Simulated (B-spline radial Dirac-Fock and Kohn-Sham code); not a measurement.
# Scattering functions of Rf¹⁰⁰⁺

System: Rf¹⁰⁰⁺ in the configuration [He] 2s2 (predicted ground configuration).

Model: Dirac-Fock orbitals of the configuration average with a finite nucleus. Program: a radial finite-basis atomic code. f₀ is the Fourier transform of the spherical electron density, S the Waller-Hartree incoherent function, and s = sin θ/λ. The electron scattering factor follows from the Mott-Bethe formula f_e = 0.023934 Å⁻¹·(Z − f₀)/s².

```
s (Å⁻¹)     f₀      S  f_e (Å)
      0  4.000  0.000        –
   0.09  4.000  0.001  295.482
   0.11  4.000  0.001  197.803
   0.12  3.999  0.001  166.209
   0.15  3.999  0.002  106.374
   0.17  3.999  0.002   82.818
    0.2  3.998  0.003   59.836
   0.24  3.998  0.004   41.553
   0.28  3.997  0.006   30.529
   0.33  3.996  0.008   21.979
   0.39  3.994  0.012   15.737
   0.45  3.992  0.016   11.820
   0.53  3.989  0.022    8.521
   0.63  3.985  0.030    6.031
   0.74  3.979  0.042    4.372
   0.87  3.971  0.058    3.163
   1.02  3.960  0.079    2.301
    1.2  3.945  0.108    1.663
   1.41  3.925  0.148    1.205
   1.66  3.896  0.203    0.869
   1.95  3.858  0.275    0.630
   2.29  3.807  0.370    0.457
   2.69  3.738  0.494    0.332
```

f₀ starts at the number of electrons, 4. The sum of ⟨r²⟩ over the electrons is 0.005241 bohr². For an ion f_e diverges as s goes to zero, because of the net charge.

Values without a named source are computed, but for edge energies of neutral atoms, which are taken from tables.
